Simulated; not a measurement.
Values are calculated unless marked as measured or tabulated.
Np I, configuration [Rn] 5f4 6d1 7s1 7p1 (not the ground configuration).

Level of theory: non-relativistic Kohn-Sham, PBEsol, spin-unpolarised, spherical densities, point nucleus; relativity is left out, which matters for an element this heavy (a radial shooting solver on a logarithmic mesh with Libxc functionals).

Energy parts (hartree):
| part | energy |
|---|---|
| total | -26330.2054 |
| kinetic | 26324.4649 |
| electron-nucleus | -62458.9860 |
| Hartree | 10241.8125 |
| exchange-correlation | -437.4968 |

Orbitals (lengths in bohr, moments of r in powers of bohr; <r^-3> diverges for s and p1/2):
orbital,occ.,eigenvalue (hartree),<r^4>,<r^-3>,<r>
1s,2,-3774.608,3.140e-07,-,0.01626
2s,2,-656.0730,0.00004905,-,0.06803
2p,6,-635.0221,0.00003038,29090,0.05736
3s,2,-165.8939,0.001573,-,0.1693
3p,6,-155.5664,0.001363,6599,0.1605
3d,10,-136.2555,0.0008682,1202,0.1390
4s,2,-42.06415,0.03028,-,0.3607
4p,6,-37.28241,0.03108,1710,0.3599
4d,10,-28.35924,0.03217,286.3,0.3556
4f,14,-15.98435,0.03254,73.95,0.3417
5s,2,-9.21901,0.5293,-,0.7427
5p,6,-7.35766,0.6407,411.3,0.7738
5d,10,-4.10130,1.051,57.32,0.8590
6s,2,-1.39345,13.50,-,1.657
6p,6,-0.87483,22.71,65.42,1.863
5f,4,-0.44544,7.265,7.494,1.249
6d,1,-0.16733,174.0,4.418,2.862
7s,1,-0.14708,835.7,-,4.569
7p,1,-0.06880,2314,4.695,5.823

The highest occupied level is 7p at -1.872 eV. The electron density at the nucleus is 5.805e+05 e/bohr^3. Summed over all electrons, <r^2> = 127.2 bohr^2, which gives a Langevin (diamagnetic) susceptibility term of -101 x 10^-6 cm^3/mol. The density falls to 0.001 e/bohr^3 at r = 5.66 bohr. Virial ratio -V/T = 2.00022.

Timing: the calculation behind this took 0.17 s on one thread (processor not recorded).
